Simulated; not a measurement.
Reactions of C₂H₈GeO₂Si, SMILES `C=C[SiH](O)[GeH2][OH]`.

Gas-phase electronic energies from the program, PBE0-D4/def2-TZVP geometries. CCSD(T)/CBS adds triple-zeta CCSD(T) − MP2 to the extrapolated MP2 energy (def2 sets, frozen cores). This one scheme is used for every species. For Ge, Se outer-core shells are correlated without core-valence functions, which leaves a few kJ/mol of doubt a bond. Scalar relativity is left out up to krypton. One conformer a species, not always the lowest.

(1) Order these by ΔE at CCSD(T)/CBS, lowest first. (An estimate is asked.)
A. `C=C[SiH](O)[GeH2][OH]` + `OBO` → `C=COBO` + `O[SiH2][GeH2][OH]`
B. `C=C[SiH](O)[GeH2][OH]` + `O[SiH2]O` → `C=C[SiH](O)O[SiH2]O` + `[OH][GeH3]`
C. `C=C[SiH](O)[GeH2][OH]` + `NCF` → `[OH][GeH2][NH]CF` + `C=C[SiH2]O`
D. `C=C[SiH](O)[GeH2][OH]` + `CC(O)F` → `C=COC(C)F` + `O[SiH2][GeH2][OH]`
E. `C=C[SiH](O)[GeH2][OH]` + `O[SiH2]O` → `O[SiH2][O][GeH2][OH]` + `C=C[SiH2]O`
F. `C=C[SiH](O)[GeH2][OH]` + NH₃ → `[NH2][GeH2][OH]` + `C=C[SiH2]O`
G. `C=C[SiH](O)[GeH2][OH]` + `C[SeH]` → `C[Se][GeH2][OH]` + `C=C[SiH2]O`

Largest T1 diagnostic: 0.013, for `C=COBO`.

## Answers

(1) B (-1.24 eV), G (-0.58 eV), E (-0.45 eV), C (-0.09 eV), F (+0.04 eV), D (+0.75 eV), A (+0.96 eV).

Wall-clock times of runs on species here: PBE0-D4/def2-TZVP vibrational analysis (12 runs), 7.5 s to 4 min each. They ran on 2 to 4 threads of various AMD EPYC, Arm Neoverse and Intel Xeon processors (where recorded). Some shared hosts; development build.
